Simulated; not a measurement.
`[SiH3]CC(Cl)Cl` + SiH₄ → `[SiH3]CC([SiH3])Cl` + HCl  (formal exchange of groups at a C–Cl bond)

Computed with an electronic-structure code on PBE0-D4/def2-TZVP structures; ΔE is electronic, products minus reactants. CCSD(T)/CBS adds triple-zeta CCSD(T) − MP2 to the extrapolated MP2 energy (def2 sets, frozen cores). This one scheme is used for every species. DFT in def2-TZVPP. One conformer a species, not always the lowest.

```csv
level,ΔE (eV)
PBE-D4,-0.48
ωB97X-V,-0.48
HF/def2-TZVPP,-0.45
MP2/def2-QZVPP,-0.52
```

Problem. What does CCSD(T)/CBS give? (Best estimate.)

Solution. The program gave: -0.53 eV. The listed levels differ from it by 0.05, 0.05, 0.08, 0.01 eV.

Largest T1 diagnostic among the species: 0.011.

The D4 term adds −0.06 eV with B3LYP and −0.04 eV with PBE0; it sums over pairs of atoms, weighted by their polarisabilities, and B3LYP, whose exchange is more repulsive, gets the larger term. In def2-TZVPP, CCSD(T) changes the Hartree–Fock value by −0.07 eV (the triples alone add +0.01 eV) and MP2 changes it by −0.06 eV.

B3LYP here is the variant with VWN-RPA as its local correlation; programs differ in this.

CCSD(T)/CBS has its own doubt, a few kJ/mol and more with outer-core shells, so smaller differences from it don't rank the levels.

Wall times of runs on species here: MP2/def2-QZVPP single point (2 runs), 4 to 29 s each. They ran on 2 to 4 threads of AMD EPYC 7R13 or Arm Neoverse V1, plus one NVIDIA H100 GPU for one of the runs. Shared hosts and GPUs; development build.
